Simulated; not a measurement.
Results of a calculation; reference values are marked as such.
All-electron atom: Md+ in [Rn] 5f13 7s1.

Code: a radial shooting solver on a logarithmic mesh with Libxc functionals. Model: scalar-relativistic Kohn-Sham, PBE, spin-polarised, spherical densities, finite nucleus; open shells are filled with parallel spins first (spin-orbit coupling, left out, can overturn this in heavy ions); Fermi nuclear charge, rms radius 5.89 fm (estimated from 0.836 A^(1/3) + 0.57 fm).

Energy parts (hartree):
total: -35608.1747
kinetic: 43749.6505
electron-nucleus: -91856.4271
Hartree: 13059.3660
exchange-correlation: -560.7641

Orbitals (lengths in bohr, moments of r in powers of bohr):
[
 {"orbital": "1s up", "occ.": "1", "eigenvalue (hartree)": "-5373.358", "<1/r>": "146.7"},
 {"orbital": "1s down", "occ.": "1", "eigenvalue (hartree)": "-5373.357", "<1/r>": "146.7"},
 {"orbital": "2s up", "occ.": "1", "eigenvalue (hartree)": "-1042.809", "<1/r>": "34.66"},
 {"orbital": "2s down", "occ.": "1", "eigenvalue (hartree)": "-1042.809", "<1/r>": "34.66"},
 {"orbital": "2p up", "occ.": "3", "eigenvalue (hartree)": "-834.3517", "<1/r>": "27.27"},
 {"orbital": "2p down", "occ.": "3", "eigenvalue (hartree)": "-834.3513", "<1/r>": "27.27"},
 {"orbital": "3s up", "occ.": "1", "eigenvalue (hartree)": "-271.0252", "<1/r>": "12.64"},
 {"orbital": "3s down", "occ.": "1", "eigenvalue (hartree)": "-271.0198", "<1/r>": "12.64"},
 {"orbital": "3p up", "occ.": "3", "eigenvalue (hartree)": "-214.3579", "<1/r>": "10.60"},
 {"orbital": "3p down", "occ.": "3", "eigenvalue (hartree)": "-214.3522", "<1/r>": "10.60"},
 {"orbital": "3d up", "occ.": "5", "eigenvalue (hartree)": "-172.0997", "<1/r>": "9.712"},
 {"orbital": "3d down", "occ.": "5", "eigenvalue (hartree)": "-172.0951", "<1/r>": "9.713"},
 {"orbital": "4s up", "occ.": "1", "eigenvalue (hartree)": "-72.75631", "<1/r>": "5.542"},
 {"orbital": "4s down", "occ.": "1", "eigenvalue (hartree)": "-72.75277", "<1/r>": "5.542"},
 {"orbital": "4p up", "occ.": "3", "eigenvalue (hartree)": "-54.31862", "<1/r>": "4.740"},
 {"orbital": "4p down", "occ.": "3", "eigenvalue (hartree)": "-54.31566", "<1/r>": "4.740"},
 {"orbital": "4d up", "occ.": "5", "eigenvalue (hartree)": "-38.21398", "<1/r>": "4.273"},
 {"orbital": "4d down", "occ.": "5", "eigenvalue (hartree)": "-38.21063", "<1/r>": "4.273"},
 {"orbital": "4f up", "occ.": "7", "eigenvalue (hartree)": "-22.03271", "<1/r>": "3.933"},
 {"orbital": "4f down", "occ.": "7", "eigenvalue (hartree)": "-22.02748", "<1/r>": "3.933"},
 {"orbital": "5s up", "occ.": "1", "eigenvalue (hartree)": "-16.92927", "<1/r>": "2.571"},
 {"orbital": "5s down", "occ.": "1", "eigenvalue (hartree)": "-16.91362", "<1/r>": "2.572"},
 {"orbital": "5p up", "occ.": "3", "eigenvalue (hartree)": "-11.00201", "<1/r>": "2.176"},
 {"orbital": "5p down", "occ.": "3", "eigenvalue (hartree)": "-10.98223", "<1/r>": "2.177"},
 {"orbital": "5d up", "occ.": "5", "eigenvalue (hartree)": "-5.46594", "<1/r>": "1.829"},
 {"orbital": "5d down", "occ.": "5", "eigenvalue (hartree)": "-5.44318", "<1/r>": "1.829"},
 {"orbital": "5f up", "occ.": "7", "eigenvalue (hartree)": "-0.46365", "<1/r>": "1.246"},
 {"orbital": "5f down", "occ.": "6", "eigenvalue (hartree)": "-0.44046", "<1/r>": "1.246"},
 {"orbital": "6s up", "occ.": "1", "eigenvalue (hartree)": "-2.53188", "<1/r>": "1.082"},
 {"orbital": "6s down", "occ.": "1", "eigenvalue (hartree)": "-2.51126", "<1/r>": "1.081"},
 {"orbital": "6p up", "occ.": "3", "eigenvalue (hartree)": "-1.19225", "<1/r>": "0.8160"},
 {"orbital": "6p down", "occ.": "3", "eigenvalue (hartree)": "-1.17342", "<1/r>": "0.8167"},
 {"orbital": "7s up", "occ.": "1", "eigenvalue (hartree)": "-0.36770", "<1/r>": "0.3616"},
 {"orbital": "7s down", "occ.": "0", "eigenvalue (hartree)": "-0.33508", "<1/r>": "0.3656"}
]

The highest occupied level is 7s up at -10.006 eV. Spin moment in Bohr magnetons: 2. The density falls to 0.001 e/bohr^3 at r = 4.31 bohr.

The run behind this needed 0.39 s on one thread (processor not recorded).
